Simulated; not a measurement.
All-electron atom: Lr+ in [Rn] 5f14 7s1.5 6d0.5 (fractional occupations, a model configuration).

All-electron calculation, Dirac Kohn-Sham, PBE, spin-unpolarised, spherical densities, point nucleus; open shells fill j = l - 1/2 first. Program: a radial shooting solver on a logarithmic mesh with Libxc functionals.

Energy parts (hartree):
| part | energy |
|---|---|
| total | -37785.2734 |
| kinetic | 50254.0602 |
| electron-nucleus | -101252.4603 |
| Hartree | 13808.4008 |
| exchange-correlation | -595.2742 |

Orbitals (lengths in bohr, moments of r in powers of bohr; r(90%) holds 90 % of the orbital's charge):
orbital  occ.  eigenvalue (hartree)  r(90%)   <1/r>
1s1/2       2             -5654.068  0.0214   154.8
2s1/2       2             -1104.679  0.0750   40.21
2p1/2       2             -1067.951  0.0643   39.97
2p3/2       4             -816.3536  0.0801   26.01
3s1/2       2             -288.5741   0.183   14.34
3p1/2       2             -272.0844   0.175   14.19
3p3/2       4             -212.4055   0.204   10.47
3d3/2       4             -187.9154   0.181   10.38
3d5/2       6             -176.7647   0.189   9.734
4s1/2       2             -78.31754   0.380   6.131
4p1/2       2             -70.68986   0.380   6.000
4p3/2       4             -54.27446   0.435   4.732
4d3/2       4             -42.67989   0.435   4.561
4d5/2       6             -39.82887   0.451   4.333
4f5/2       6             -24.55207   0.440   4.103
4f7/2       8             -23.74630   0.447   4.017
5s1/2       2             -18.51398   0.754   2.793
5p1/2       2             -15.32741   0.781   2.673
5p3/2       4             -10.96873   0.899   2.182
5d3/2       4              -6.41932   0.996   1.964
5d5/2       6              -5.78351    1.04   1.870
5f5/2       6              -0.73991    1.55   1.366
5f7/2       8              -0.64254    1.62   1.321
6s1/2       2              -2.85696    1.67   1.159
6p1/2       2              -1.89200    1.88   1.030
6p3/2       4              -1.21413    2.31  0.8133
6d3/2     0.5              -0.29904    4.10  0.4959
6d5/2       0              -0.26803    4.43  0.4572
7s1/2     1.5              -0.40999    4.66  0.3913
7p1/2       0              -0.25509    5.87  0.3105
7p3/2       0              -0.20067    6.92  0.2593

The highest occupied level is 6d3/2 at -8.137 eV. The density falls to 0.001 e/bohr^3 at r = 4.50 bohr.

The run behind this needed 0.35 s of wall time on one thread (processor not recorded).
